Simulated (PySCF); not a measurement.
## Bk(87+) (berkelium, charge +87) across methods

[Ne], closed-shell 1S. All numbers are calculated (PySCF 2.14, the spin-free X2C one-electron Hamiltonian (Gaussian nucleus), in an uncontracted even-tempered set (18 s from 78 bohr⁻², ratio 2.2; 13 p from 100 bohr⁻², ratio 2.2; 5 d from 390 bohr⁻², ratio 2.4; 5 f from 580 bohr⁻², ratio 2.4; 4 g from 870 bohr⁻², ratio 2.4)).

```
 method   E (hartree)  mean ε 1s (eV)  mean ε 2s (eV)  mean ε 2p (eV)  Σ⟨r²⟩ (bohr²)   ⟨S²⟩
   PBE0     -20515.66       -141187.0        -34088.7        -29667.1        0.02382  0.000
 PBEsol     -20509.36       -140901.9        -33997.8        -29601.5        0.02383  0.000
r2SCANh     -20515.94       -141150.4        -34083.8        -29657.0        0.02381  0.000
    UHF  -20512.77176       -141882.2        -34325.4        -29847.3        0.02380  0.000
    LDA     -20498.88       -140831.2        -33981.4        -29597.0        0.02384  0.000
    PBE     -20516.49       -140955.1        -34009.2        -29606.4        0.02382  0.000
```

Task: Estimate the same row for r2SCAN.

Result: E (hartree) = -20516.25; mean ε 1s (eV) = -141069.0; mean ε 2s (eV) = -34056.8; mean ε 2p (eV) = -29635.7; Σ⟨r²⟩ (bohr²) = 0.02381; ⟨S²⟩ = 0.000.

Spin-orbit coupling, which splits the p, d and f shells strongly at this Z, is absent.
